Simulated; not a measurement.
The numbers below are computed, except where a source is named.
Question: Rn LIX, configuration [Ar] 3d10. Code: a radial shooting solver on a logarithmic mesh with Libxc functionals. Model: non-relativistic Kohn-Sham, r2SCAN, spin-polarised, spherical densities, point nucleus; meta-GGA in the generalised Kohn-Sham scheme; relativity is left out, which matters for an element this heavy. Some entries of the table are withheld. Estimate them.

| orbital | occ. | eigenvalue (eV) | <1/r> (bohr^-1) |
|---|---|---|---|
| 1s | 2 | -90776.64 | 85.45 |
| 2s | 2 | (1) | (2) |
| 2p | 6 | (3) | 20.28 |
| 3s | 2 | -6792.793 | 8.146 |
| 3p | 6 | -6555.525 | 8.092 |
| 3d | 10 | -6126.256 | 8.002 |

Answer: 
(1) 2s eigenvalue (eV): -18269.56
(2) 2s <1/r> (bohr^-1): 20.26
(3) 2p eigenvalue (eV): -17756.71

Cost: the run behind this needed 0.19 s of wall time on one thread (processor not recorded).
